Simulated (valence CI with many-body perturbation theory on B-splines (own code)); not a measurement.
**Valence orbitals of Lr I**

Method: configuration interaction combined with many-body perturbation theory (CI+MBPT): three valence electrons over a frozen Dirac-Fock core [Rn] 5f14, a basis of 9 s, 9 p, 10 d, 8 f, 5 g, 3 h, 1 i functions for each j, with the one-electron correlation potential Σ1 (screened to all orders), the two-electron term Σ2, the three-electron term Σ3, Breit, model QED; selected single and double excitations, second order for the rest, scaled by the run's own slope (own B-spline code, finite nucleus).

With an open or low-lying d shell, typical errors are a few hundred cm⁻¹, and configurations can be misplaced against each other by 1,000 to 3,000.

These are the spectroscopic orbitals of the CI (the correlating ones are not listed), shaped by the core and the other valence electrons. h is the expectation value of the core's Dirac-Fock operator, without the valence repulsion; Σ1 is computed up to l = 3 at one energy for each symmetry, that of its lowest orbital but kept below the first core excitation, so for empty shells it is not the orbital's own correlation shift; Breit and QED include the response of the core.

| Orbital | h (hartree) | Σ1 (cm⁻¹) | Breit (cm⁻¹) | QED (cm⁻¹) | ⟨r⟩ (bohr) |
| --- | --- | --- | --- | --- | --- |
| 7s1/2 | -0.73758 | -7008 | 110 | 152 | 3.612 |
| 8s1/2 | -0.31847 | -984 | 20.9 | 27.2 | 9.380 |
| 9s1/2 | -0.17003 | -285 | 6.3 | 8.3 | 18.65 |
| 7p1/2 | -0.55517 | -4084 | 114 | 10.1 | 4.643 |
| 8p1/2 | -0.23889 | -488 | 15.9 | 1.4 | 12.59 |
| 9p1/2 | -0.13883 | -192 | 6.4 | 0.6 | 22.97 |
| 7p3/2 | -0.4825 | -2257 | 31.4 | 8.9 | 5.542 |
| 8p3/2 | -0.21808 | -348 | 5.5 | 1.6 | 13.93 |
| 9p3/2 | -0.13021 | -143 | 2.9 | 0.7 | 24.51 |
| 6d3/2 | -0.63034 | -8169 | 9.0 | -39.6 | 3.353 |
| 7d3/2 | -0.22997 | -552 | 1.6 | -3.0 | 12.89 |
| 8d3/2 | -0.13557 | -236 | 0.8 | -1.3 | 23.78 |
| 6d5/2 | -0.60829 | -6533 | -24.0 | -25.1 | 3.577 |
| 7d5/2 | -0.22564 | -492 | -1.5 | -2.1 | 13.19 |
| 8d5/2 | -0.13378 | -211 | -0.5 | -0.9 | 24.11 |
| 6f5/2 | -0.1581 | -23.3 | 0.0 | 0.0 | 17.79 |
| 7f5/2 | -0.11062 | -18.7 | 0.0 | 0.0 | 27.56 |
| 6f7/2 | -0.15809 | -23.2 | 0.0 | 0.0 | 17.79 |
| 7f7/2 | -0.11061 | -18.6 | 0.0 | 0.0 | 27.56 |
| 5g7/2 | -0.10353 |  | 0.0 | 0.0 | 25.89 |
| 5g9/2 | -0.10353 |  | 0.0 | 0.0 | 25.89 |

Among the shells of the start configuration 7s2 7p1, Σ1 is largest in size for 7s1/2, where it is 4.3 % of h.

Lowest root of each symmetry, sizes in configuration state functions:

```json
{"J": "1/2", "Parity": "even", "Roots": "5", "Reference": "8", "Variational": "9912", "Second order": "38053", "Change by selected CI (cm⁻¹)": "-7382", "Change by second order (cm⁻¹)": "-3"}
{"J": "3/2", "Parity": "even", "Roots": "7", "Reference": "10", "Variational": "14469", "Second order": "74301", "Change by selected CI (cm⁻¹)": "-7519", "Change by second order (cm⁻¹)": "-13"}
{"J": "5/2", "Parity": "even", "Roots": "8", "Reference": "9", "Variational": "17363", "Second order": "93977", "Change by selected CI (cm⁻¹)": "-7372", "Change by second order (cm⁻¹)": "-13"}
{"J": "7/2", "Parity": "even", "Roots": "3", "Reference": "3", "Variational": "14332", "Second order": "106124", "Change by selected CI (cm⁻¹)": "-4027", "Change by second order (cm⁻¹)": "-11"}
{"J": "9/2", "Parity": "even", "Roots": "2", "Reference": "2", "Variational": "10176", "Second order": "102055", "Change by selected CI (cm⁻¹)": "-4172", "Change by second order (cm⁻¹)": "-13"}
{"J": "1/2", "Parity": "odd", "Roots": "6", "Reference": "7", "Variational": "9596", "Second order": "37388", "Change by selected CI (cm⁻¹)": "-6425", "Change by second order (cm⁻¹)": "-5"}
{"J": "3/2", "Parity": "odd", "Roots": "8", "Reference": "10", "Variational": "14719", "Second order": "72999", "Change by selected CI (cm⁻¹)": "-7124", "Change by second order (cm⁻¹)": "-8"}
{"J": "5/2", "Parity": "odd", "Roots": "6", "Reference": "8", "Variational": "14802", "Second order": "98863", "Change by selected CI (cm⁻¹)": "-4531", "Change by second order (cm⁻¹)": "-10"}
{"J": "7/2", "Parity": "odd", "Roots": "4", "Reference": "5", "Variational": "11949", "Second order": "107167", "Change by selected CI (cm⁻¹)": "-4425", "Change by second order (cm⁻¹)": "-16"}
{"J": "9/2", "Parity": "odd", "Roots": "1", "Reference": "1", "Variational": "4851", "Second order": "78486", "Change by selected CI (cm⁻¹)": "-4316", "Change by second order (cm⁻¹)": "-13"}
```

Cost: the run behind this took 3.4 min on one thread of Intel Xeon at 2.3 GHz. The host was shared with other jobs, which can slow a run.
